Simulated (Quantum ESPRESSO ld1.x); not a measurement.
The numbers below are computed, except where a source is named.
Md12+, configuration [Rn] 6d1 7s2 (not the ground configuration).

Code: ld1.x of Quantum ESPRESSO 7.5. Model: Dirac Kohn-Sham, revPBE, spin-unpolarised, spherical densities, point nucleus; open shells are shared between the two j in proportion to 2j + 1.

Energy parts (hartree):
part                     energy
total                 -35806.26
kinetic                46854.09
electron-nucleus      -94346.01
Hartree                12246.38
exchange-correlation    -560.73

Orbitals (lengths in bohr, moments of r in powers of bohr; <r^-3> diverges for s and p1/2; r(max) is where P^2 peaks):
| orbital | occ. | eigenvalue (hartree) | <r> | <r^-3> | r(max) | small-component weight |
|---|---|---|---|---|---|---|
| 1s1/2 | 2 | -5384.6166 | 0.01177 | - | 0.006739 | 1.60e-01 |
| 2s1/2 | 2 | -1051.5776 | 0.04853 | - | 0.04172 | 3.84e-02 |
| 2p1/2 | 2 | -1016.4161 | 0.03875 | - | 0.02890 | 3.85e-02 |
| 2p3/2 | 4 | -789.7490 | 0.05032 | 49850 | 0.03910 | 3.11e-02 |
| 3s1/2 | 2 | -280.9488 | 0.1271 | - | 0.1186 | 1.34e-02 |
| 3p1/2 | 2 | -265.1425 | 0.1188 | - | 0.1092 | 1.33e-02 |
| 3p3/2 | 4 | -211.6268 | 0.1394 | 12900 | 0.1292 | 1.11e-02 |
| 3d3/2 | 4 | -187.8944 | 0.1196 | 2315 | 0.09859 | 1.10e-02 |
| 3d5/2 | 6 | -177.7254 | 0.1255 | 1677 | 0.1037 | 1.05e-02 |
| 4s1/2 | 2 | -82.8920 | 0.2738 | - | 0.2627 | 5.03e-03 |
| 4p1/2 | 2 | -75.6185 | 0.2708 | - | 0.2580 | 4.92e-03 |
| 4p3/2 | 4 | -60.9723 | 0.3098 | 3598 | 0.2956 | 4.08e-03 |
| 4d3/2 | 4 | -49.8246 | 0.3030 | 619.6 | 0.2820 | 3.87e-03 |
| 4d5/2 | 6 | -47.2422 | 0.3141 | 435.1 | 0.2923 | 3.68e-03 |
| 4f5/2 | 6 | -32.5933 | 0.2956 | 113.9 | 0.2430 | 3.34e-03 |
| 4f7/2 | 8 | -31.8677 | 0.3009 | 105.1 | 0.2474 | 3.26e-03 |
| 5s1/2 | 2 | -26.7780 | 0.5485 | - | 0.5308 | 1.81e-03 |
| 5p1/2 | 2 | -23.7317 | 0.5626 | - | 0.5406 | 1.71e-03 |
| 5p3/2 | 4 | -19.7124 | 0.6355 | 997.3 | 0.6112 | 1.42e-03 |
| 5d3/2 | 4 | -15.2363 | 0.6767 | 155.3 | 0.6390 | 1.23e-03 |
| 5d5/2 | 6 | -14.5977 | 0.6980 | 108.6 | 0.6594 | 1.17e-03 |
| 6s1/2 | 2 | -10.4372 | 1.048 | - | 1.023 | 6.50e-04 |
| 6p1/2 | 2 | -9.2584 | 1.103 | - | 1.071 | 5.94e-04 |
| 6p3/2 | 4 | -8.1044 | 1.230 | 289.7 | 1.199 | 4.98e-04 |
| 6d3/2 | 0.4 | -6.4373 | 1.376 | 42.32 | 1.330 | 4.10e-04 |
| 6d5/2 | 0.6 | -6.2629 | 1.412 | 29.88 | 1.367 | 3.94e-04 |
| 7s1/2 | 2 | -5.2979 | 1.843 | - | 1.851 | 2.75e-04 |

The highest occupied level is 7s1/2 at -144.16 eV. The density falls to 0.001 e/bohr^3 at r = 3.08 bohr. Summed over all electrons, <r^2> = 33.78 bohr^2, which gives a Langevin (diamagnetic) susceptibility term of -26.8 x 10^-6 cm^3/mol.

The calculation behind this needed 1.7 s (wall time) on one thread (processor not recorded).
